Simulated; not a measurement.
PBE exchange is replaced step by step with exact exchange (0 % is PBE, 25 % PBE0; no dispersion term), basis def2-SVP. System: MoCp(CO)2(NS) (C₇H₅MoNO₂S). Charge 0, multiplicity 1. Geometry: PBE-D4/def2-SVP.

Geometry of the singlet:

```xyz
17

Mo    0.424   -0.216    0.537
C    -0.228    1.550   -0.930
C    -1.344    1.208   -0.097
C    -1.747   -0.131   -0.409
C    -0.878   -0.615   -1.449
C     0.055    0.414   -1.762
H     0.303    2.509   -0.945
H    -1.808    1.861    0.653
H    -2.590   -0.676    0.033
H    -0.926   -1.606   -1.918
H     0.854    0.353   -2.511
C     2.383   -0.352    0.263
O     3.531   -0.397    0.068
C     0.385   -2.109    1.118
O     0.312   -3.226    1.444
N     0.611    0.400    2.236
S     0.663    1.033    3.668
```

In the def2 sets Mo takes a core potential; there is no spin–orbit coupling. The restricted singlet is unstable towards broken spin symmetry at other levels; at PBE-D4/def2-SVP, PBE with 5 % exact exchange/def2-SVP, PBE with 10 % exact exchange/def2-SVP, PBE with 15 % exact exchange/def2-SVP and others this wasn't settled. The geometry of the singlet was relaxed on an unsound state (restricted singlet, unstable towards broken spin symmetry at other levels and untested here).

```tsv
exact exchange (%)	HOMO (eV)	LUMO (eV)	gap (eV)
0	-5.29	-3.11	2.18
5	-5.46	-2.98	2.47
10	-5.63	-2.85	2.77
15	-5.80	-2.72	3.08
35	-6.49	-2.19	4.31
50	-7.03	-1.77	5.26
```

(1) Estimate the row for 25 %.

Results:

(1) 
```tsv
exact exchange (%)	HOMO (eV)	LUMO (eV)	gap (eV)
25	-6.14	-2.46	3.69
```

Time and hardware: 7 timed runs behind this (inputs of 17 atoms) needed 8.6 to 15 s of wall time each (median 13 s), on 2 threads of AMD EPYC 7R13. Among them: PBE-D4/def2-SVP single point, 8.6 s. Launch command: `dft run in.yaml --threads 2 --pin off --events-out ev --progress --plain --max-ram 22528MiB --backend cpu`. The hosts were shared with other jobs. The program was a development build.
